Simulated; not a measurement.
Input (CCSD(T)/def2-TZVPPD):
A basis named .json is the Basis Set Exchange file of that set.

Input:
```yaml
crystal:
  periodic: [false, false, false]
  atoms:
    - {symbol: Ge, position_ang: [-0.01426658, -0.01909977, 0.97225137]}
    - {symbol: I, position_ang: [1.17561757, -1.89115665, -0.31358715]}
    - {symbol: I, position_ang: [-1.16700379, 1.90268858, -0.27343255]}
basis:
  gaussian:
    orbitals: def2-TZVPPD.json
total_charge: 1
magnetization: {spin_polarized: true, initial_magnetization: 1}
correlation: {method: ccsd_t, electrons: outside_noble_gas}
```

End of the output:

```
second order -9.21853372 eV of doubles, -0.00000000 eV of singles
coupled cluster: 1.51 GiB planned
cycle   1  -10.18900236 eV  change   -3.4e-1 eV  update   2.0e-2
cycle   2  -10.20865216 eV  change   -2.0e-2 eV  update   5.5e-3
cycle   3  -10.20808807 eV  change    5.6e-4 eV  update   3.7e-3
cycle   4  -10.21049567 eV  change   -2.4e-3 eV  update   2.5e-3
cycle   5  -10.21153345 eV  change   -1.0e-3 eV  update   1.7e-3
cycle   6  -10.21172781 eV  change   -1.9e-4 eV  update   7.0e-4
cycle   7  -10.21169373 eV  change    3.4e-5 eV  update   3.2e-4
cycle   8  -10.21164493 eV  change    4.9e-5 eV  update   1.5e-4
cycle   9  -10.21158723 eV  change    5.8e-5 eV  update   5.7e-5
cycle  10  -10.21156166 eV  change    2.6e-5 eV  update   2.0e-5
cycle  11  -10.21156687 eV  change   -5.2e-6 eV  update   7.9e-6
perturbative correction -0.57325662 eV, -0.0210667923 hartree
Total energy: -72623.50270533 eV, -2668.8644984427 hartree
```

This state (charge 1, doublet) is run at the relaxed geometry of the species with charge 0 and multiplicity 3.
